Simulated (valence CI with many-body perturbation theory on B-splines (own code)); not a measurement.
## Es XXIX: key properties

Computed by relativistic CI+MBPT: three valence electrons over a frozen Dirac-Fock core [Xe] 4f14, a basis of 7 s, 7 p, 8 d, 6 f, 4 g, 1 h functions for each j, with the one-electron correlation potential Σ1 (screened to all orders), the two-electron term Σ2, the three-electron term Σ3, Breit, model QED; selected single and double excitations, second order for the rest, scaled by the run's own slope (own B-spline code, finite nucleus).

No measured spectrum was set against this ion. As an estimate, large intervals hold to a few tenths of a per cent, small ones and those within an open d or f shell to about a per cent. Only levels of the ground parity were solved; by the run's estimate the other parity begins above the list, which can be wrong where configurations are misplaced.

Levels are named by their leading jj configuration (3d3/2^4 stands for four electrons in 3d with j = 3/2), which in mixed levels can hold well under half, so a name can repeat and another be missing.

Rates and lifetimes use the calculated energies. Strong lines usually hold to 10 to 20 %, long lifetimes can be off by a factor of two.

**Question.** What is the ground level?

**Answer.** (5d3/2^3) J=3/2, composition 45 % 5d³ ⁴F + 39 % 5d³ ²D + 11 % 5d³ ²P, g = 0.725.

**Question.** What is the ionisation energy?

**Answer.** 825.68 eV; NIST lists 824 ± 4 eV (theoretical).

**Question.** How well does LS coupling describe the low levels?

**Answer.** Among the lowest 19 levels the leading LS term, summed over configurations, holds 57 % on average. For single configurations the figures are 57 % in LS and 98 % in jj coupling. Terms mix most in the J = 3/2 level at 138500 cm⁻¹, where the leading one holds 39 %.

The calculation behind this took 60 s of wall time on one thread of Arm Neoverse V1. The host was shared, so the time is rough.
